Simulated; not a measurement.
Input (r2SCAN/def2-TZVP):

Input:
```yaml
crystal:
  periodic: [false, false, false]
  atoms:
    - {symbol: C, position_ang: [0.02862427, 0.77403521, -0.04928916]}
    - {symbol: C, position_ang: [-0.73380022, -0.43145510, 0.23926106]}
    - {symbol: C, position_ang: [0.68523912, -0.35673882, -0.07459244]}
    - {symbol: H, position_ang: [0.04451260, 1.84469036, -0.15404392]}
    - {symbol: H, position_ang: [-1.54549687, -0.89019712, -0.32345270]}
    - {symbol: H, position_ang: [1.62060524, -0.86954100, -0.21478018]}
basis:
  gaussian:
    orbitals: def2-TZVP
hamiltonian:
  xc: {name: r2SCAN}
magnetization: {spin_polarized: true, initial_magnetization: 1}
relax: {f_tol: 0.003, max_steps: 100}
```

End of the output:

```
integrals: 0.03 GiB planned
672 factors; their error is unknown
mean field: 0.36 GiB planned
mean field evaluation 64: about -3154.4770 eV, gradient 3.8e-2 eV
mean field -3154.47703207 eV, -115.9248927473 hartree, gradient 2.7e-5 eV, S^2 0.755352; 2 other end points of the search recorded, 0 dependent functions left out
the calculation of the forces begins
reference -3154.47704295 eV, -115.9248931469 hartree; 11, 10 occupied and 100, 101 virtual orbitals, 672 factors
Total energy: -3154.47704295 eV, -115.9248931469 hartree
Atom 0 at     0.028870     0.774652    -0.049155 Å, force     0.002614    -0.000337    -0.001053 eV/Å
Atom 1 at    -0.734048    -0.431628     0.240557 Å, force    -0.000609    -0.000375     0.000957 eV/Å
Atom 2 at     0.685899    -0.356835    -0.074474 Å, force     0.000983     0.002471    -0.000991 eV/Å
Atom 3 at     0.043038     1.847137    -0.154293 Å, force    -0.001794    -0.001924     0.000638 eV/Å
Atom 4 at    -1.546068    -0.890508    -0.324393 Å, force     0.001355     0.000792    -0.000219 eV/Å
Atom 5 at     1.621993    -0.872024    -0.215140 Å, force    -0.002548    -0.000626     0.000667 eV/Å
Dipole moment:     0.203473     0.122468    -0.192874 e Å
```

It need not be the lowest isomer of its formula.
